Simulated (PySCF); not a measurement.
Screening by computed properties: pick the candidate that meets the target.

Species are written as SMILES; each is one conformer at its optimised geometry, gas phase (atoms past krypton carry core potentials, spin–orbit coupling is left out); the electronic structure was computed with PySCF and density fitting.

Dipoles, sizes and rotational constants follow the conformer. The torsions of the flexible species, by atom-mapped SMILES:
- `[CH2:1]=[C:2]([CH3:3])[SiH2:4][P:5]([SiH3:6])[SiH3:7]`: C1–C2–Si4–P5 -8°, C2–Si4–P5–Si6 -178°

The conformers of `CC[CH2][Al]1[CH2]CC[CH2]1` and `P[SiH]1C[SiH2]C[SiH2]C1` aren't listed.

Problem. Wanted: lowest singlet excitation between 3.6 eV and 6.3 eV (TDDFT CAM-B3LYP/def2-SVPD) and lowest triplet excitation (Tamm–Dancoff) above 4.4 eV (TDA CAM-B3LYP/def2-SVPD), at PBE0-D3(BJ)/def2-SVP geometries. Which candidate meets both?
A. `P[SiH]1C[SiH2]C[SiH2]C1`
B. `C[N]=[W]([CH3])([CH3])([CH3])[CH3]`
C. `CN(C)[Te]N(C)C`
D. `CC([SiH2]P([SiH3])[SiH3])=C`
E. `CC[CH2][Al]1[CH2]CC[CH2]1`

Solution. E. Computed values:
```
                           species  lowest singlet excitation  lowest triplet excitation (Tamm–Dancoff)
C[N]=[W]([CH3])([CH3])([CH3])[CH3]                    3.09 eV                                   2.81 eV
                    CN(C)[Te]N(C)C                    4.11 eV                                   3.52 eV
         CC[CH2][Al]1[CH2]CC[CH2]1                    5.02 eV                                   4.73 eV
       CC([SiH2]P([SiH3])[SiH3])=C                    6.19 eV                                   4.15 eV
           P[SiH]1C[SiH2]C[SiH2]C1                    6.42 eV                                   5.60 eV
```

Cost: 5 timed runs behind this (TDDFT CAM-B3LYP/def2-SVPD; inputs of 19 to 23 atoms) needed 94 s to 16 min of wall time each (median 5.2 min), on one thread of various Arm Neoverse processors. The hosts were shared with other jobs.
